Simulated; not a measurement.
The first iterations of a band of C2H10AlNOSi (16 atoms, charge 0, multiplicity 1).

These are results of RKS BLYP-D4/STO-3G, not measurements.

```
movable images  : 5
climbing image  : yes
spring          : 5.0 eV/Å²
optimiser       : quadratic models (default)
start path      : IDPP
force threshold : 0.05 eV/Å
iteration limit : 47
end points      : relaxed
```

Initial state:

```xyz
16
Properties=species:S:1:pos:R:3
C 0.738 0.809 1.851
N 1.297 0.306 0.515
Si 0.079 -0.755 -0.321
Al 0.977 -1.621 -2.276
C -1.393 0.448 -0.599
O -1.917 0.877 0.746
H 1.345 1.669 2.216
H 0.723 0.034 2.658
H -0.322 1.132 1.658
H 2.160 -0.278 0.762
H -0.460 -1.792 0.578
H 2.352 -2.257 -2.267
H 0.192 -1.575 -3.572
H -1.047 1.335 -1.189
H -2.210 -0.032 -1.202
H -2.536 1.677 0.485
```

Final state:

```xyz
16
Properties=species:S:1:pos:R:3
C 1.807 0.321 1.614
N 0.607 0.910 0.872
Si -0.391 -0.395 0.062
Al 0.767 -1.822 -1.373
C -1.783 0.561 -0.852
O -2.713 1.150 0.162
H 2.392 1.144 2.083
H 2.521 -0.280 0.988
H 1.435 -0.342 2.426
H 1.047 1.508 0.098
H -1.017 -1.102 1.178
H 1.278 -3.169 -0.901
H 1.070 -1.392 -2.795
H -1.329 1.355 -1.505
H -2.328 -0.129 -1.554
H -3.386 1.659 -0.458
```

| iteration | highest image above the first end (eV) | largest band force component (eV/Å) |
| --- | --- | --- |
| 1 | 0.440 | 1.532 |
| 2 | 0.269 | 0.309 |

Q: Does the band converge within its limit, and where does its top end?

A: The run converged. It ended after 7 iterations with the highest image 0.237 eV above the first end. A vibrational analysis at the climbing image gives 2 clearly imaginary modes (69i, 48i cm⁻¹): a point of higher order, so a lower path passes nearby. Limits of this set-up: minimal basis.

Run time: 2.7 min on 1 thread of Arm Neoverse V1, on a shared host, peak memory 0.11 GiB.
